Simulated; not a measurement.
Reaction (redistribution): `[SiH3][CH2][ZnH]` + `BN=CO` → `O/C=[N]/[ZnH]` + `BC[SiH3]`

Isolated molecules relaxed with PBE0-D4/def2-TZVP; ΔE leaves out vibrations. CCSD(T)/CBS adds triple-zeta CCSD(T) − MP2 to the extrapolated MP2 energy (def2 sets, frozen cores). DFT in def2-TZVPP. B3LYP here is the variant with VWN-RPA as its local correlation; programs differ in this. Scalar relativity is left out up to krypton. Each species was taken in one conformer, which may not be the lowest.

(1) Is it downhill or uphill in electronic energy at CCSD(T)/CBS, and by how much? (Estimate.)

(2) What do these levels give: PBE-D4, BLYP-D4, B3LYP-D4, BHLYP-D4, ωB97X-V, ωB97M-V, CAM-B3LYP, LC-ωPBE, RPA@PBE/def2-TZVPP, MP2/def2-SVP, SCS-MP2/def2-TZVPP, CCSD/CBS(def2)? (An estimate is asked.)

(3) What do rigid-rotor, harmonic-oscillator terms from PBE0-D4/def2-TZVP frequencies (298.15 K, 1 bar) make of the CCSD(T)/CBS value? (Estimate.)

Largest T1 diagnostic among the species: 0.017.

Answers

(1) The calculation gave: Uphill: ΔE = +53.4 kJ/mol.

(2) Computed: PBE-D4 67.1, BLYP-D4 65.0, B3LYP-D4 62.8, BHLYP-D4 57.2, ωB97X-V 52.8, ωB97M-V 57.2, CAM-B3LYP 60.3, LC-ωPBE 57.8, RPA@PBE/def2-TZVPP 50.4, MP2/def2-SVP 67.7, SCS-MP2/def2-TZVPP 50.0, CCSD/CBS(def2) 51.9 kJ/mol.

(3) Computed: ΔZPE = -1.0 kJ/mol, ΔH = +53.1 kJ/mol, ΔS = 4 J/(mol·K), ΔG = +52.1 kJ/mol.

At CCSD(T), def2-SVP lies +16.3 kJ/mol from the extrapolated value and def2-TZVPP −0.2 kJ/mol. From PBE to PBE0 (25 % exact exchange), in def2-TZVPP and without D4, ΔE moves by −4.3 kJ/mol.

Wall-clock times of runs on species here (7 to 10 atoms): BLYP-D4/def2-TZVPP single point (4 runs), 1.2 to 3 s each; BHLYP-D4/def2-TZVPP single point (4 runs), 1.8 to 3.6 s each; B97M-V/def2-TZVPP single point (4 runs), 4 to 11 s each; PBE0-D4/def2-TZVP vibrational analysis (4 runs), 62 s to 2 min each. They ran on 2 to 4 threads of various Arm Neoverse and Intel Xeon processors. The hosts were shared with other jobs. The program was a development build.
